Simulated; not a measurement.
Reactions of GaH$_{7}$SSi$_{2}$, SMILES `[SiH3][SiH2][S][GaH2]`.

Calculated with an electronic-structure code (gas phase, PBE0-D4/def2-TZVP geometries, no zero-point term in ΔE). CBS: MP2 limit from def2 TZ/QZ plus the TZ coupled-cluster correction, frozen cores. This one scheme is used for every species, atoms too. For atomizations the MP2-based limit and the directly extrapolated one differ by several kJ/mol either way, and by 10 to 25 for some Ge, Se and Sn compounds, so smaller differences from it don't rank the levels. DFT in def2-TZVPP. B3LYP here is the variant with VWN-RPA as its local correlation; programs differ in this. No spin–orbit coupling; open shells (•) take unrestricted orbitals. Spin–orbit coupling would lower the free atoms: a little for S, Si; clearly for Ga. Bonds to Ga are less sure, by a few kJ/mol each and by 10 to 20 or more in all where they break to atoms, as the def2 sets lack core-valence functions. Scalar relativity is left out up to krypton. One conformer a species, not always the lowest.

| reaction | CCSD(T)/def2-SVP (kJ/mol) | B3LYP-D4 (kJ/mol) | CCSD(T)/CBS(def2) (kJ/mol) |
| --- | --- | --- | --- |
| `[SiH3][SiH2][S][GaH2]` + `CCN` → `CC[NH][GaH2]` + `[SiH3][SiH2]S` | 39 | 49 | 49 |
| `[SiH3][SiH2][S][GaH2]` → Ga• + 7 H• + S• + 2 Si• | 2834 | 3029 | 3062 |
| `[SiH3][SiH2][S][GaH2]` + `SS` → `[SiH3][SiH2]SS` + `[SH][GaH2]` | -3 | 0 | 2 |
| `[SiH3][SiH2][S][GaH2]` + `PP` → `P[PH][GaH2]` + `[SiH3][SiH2]S` | 68 | 62 | 56 |

Largest T1 diagnostic: 0.014, for `P[PH][GaH2]`.

Wall times of runs on species here (4 to 12 atoms): CCSD(T)/def2-SVP single point (9 runs), 0.2 to 13 s each; B3LYP-D4/def2-TZVPP single point (9 runs), 0.85 to 9.5 s each; PBE0-D4/def2-TZVP relaxation (9 runs), 4.2 to 72 s each; PBE0-D4/def2-TZVP vibrational analysis (9 runs), 11 s to 5.7 min each. They ran on 2 to 4 threads of various AMD EPYC, Arm Neoverse and Intel Xeon processors (where recorded). Some hosts were shared with other jobs. The program was a development build.
